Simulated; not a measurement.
Someone proposes this structure and relaxes it. [Si4]+, start arrangement: centred triangle.

```xyz
4

Si     0.0000     0.0000     0.0000
Si     2.1712     0.0000     0.0000
Si    -1.0856     1.8803     0.0000
Si    -1.0856    -1.8803     0.0000
```
Charge +1, spin multiplicity 2.

Task: Does this structure survive relaxation with PBE-D3(BJ)/def2-TZVP, unrestricted as run, and what comes out?

Result: After 10 energy evaluations the energy has fallen by 126.4 kJ/mol and the atoms rearrange to a network that is planar, 4 bonds (1 Si with 1 neighbour, 2 Si with 2 neighbours, 1 Si with 3 neighbours). Against the start: Newly counted as bonds: Si3–Si4 (3.76 → 2.37 Å). The end point (C2v): saddle of order 1 or more (55i, 29i cm⁻¹; values under 40i may be noise). The lowest imaginary mode moves mainly Si1, Si2, Si3, Si4.
Pushed off the saddle, the structure relaxes by a further 103.2 kJ/mol and now the atoms rearrange to a network that is planar, 5 bonds (2 Si with 2 neighbours, 2 Si with 3 neighbours). Newly counted as bonds: Si2–Si4 (4.41 → 2.38 Å). The end point (D2h): minimum.

Final geometry:
Distances (Å): Si1–Si2 2.383, Si1–Si3 2.383, Si1–Si4 2.288, Si2–Si4 2.383, Si3–Si4 2.383; angles (°): Si2–Si1–Si3 122.6, Si2–Si1–Si4 61.3, Si3–Si1–Si4 61.3, Si1–Si2–Si4 57.4, Si1–Si3–Si4 57.4, Si1–Si4–Si2 61.3, Si1–Si4–Si3 61.3, Si2–Si4–Si3 122.6.

Another start of this set ends 36.62 kJ/mol lower at this level (planar, 4 bonds (4 Si with 2 neighbours); D2h). At the end point <S²> = 0.76. The multiplicity was held at 2; other spin states were not compared, and one may lie lower. Bonds are judged by distance (1.2 times the sum of covalent radii, 1.32 for bridging hydrogen, 1.5 where pieces are held stiffly; atoms across a flat four-ring of two O, N, S or halogen bridges, and doubly bridged s-block atoms, are not joined).
